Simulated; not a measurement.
The numbers below are computed, except where a source is named.
Valence configurations of Bh I (all share [Rn]). Level of theory: scalar-relativistic Kohn-Sham, PBE, spin-unpolarised, spherical densities, finite nucleus; Fermi nuclear charge, rms radius 5.97 fm (estimated from 0.836 A^(1/3) + 0.57 fm) (a radial shooting solver on a logarithmic mesh with Libxc functionals). Energies are relative to 5f14 6d5 7s2; eigenvalues in eV.

| valence | E (eV) | e(5f) | e(6d) | e(7p) | e(7s) |
|---|---|---|---|---|---|
| 5f14 6d5 7s2 | 0.000 | -36.229 | -4.426 | - | -7.280 |
| 5f13 6d6 7s2 | 34.245 | -41.801 | -5.266 | - | -7.495 |
| 5f14 6d6 7s1 | 2.987 | -35.000 | -3.770 | - | -6.897 |
| 5f14 6d5.5 7s1.5 | 1.459 | -35.592 | -4.083 | - | -7.079 |
| 5f14 6d6 7p1 | 9.080 | -36.969 | -5.484 | -1.960 | - |
| 5f13 6d6.5 7s1.5 | 35.401 | -41.080 | -4.858 | - | -7.261 |
| 5f14 6d4 7s2 7p1 | 4.053 | -39.787 | -7.019 | -2.178 | -9.200 |
| 5f14 6d5 7p2 | 13.309 | -40.163 | -7.740 | -2.799 | - |
| 5f14 6d4.5 7s2 7p0.5 | 1.829 | -38.009 | -5.744 | -1.698 | -8.275 |
| 5f12 6d7.5 7s1.5 | 74.085 | -46.628 | -5.637 | - | -7.413 |

NIST lists [Rn] 5f14 6d5 7s2 as the ground configuration; this level of theory agrees among the configurations tried. The energies are those of spherical spin-averaged densities, not of single terms.

Run times: 10 timed runs behind this needed 0.16 to 0.19 s of wall time each (median 0.17 s), on one thread (processor not recorded).
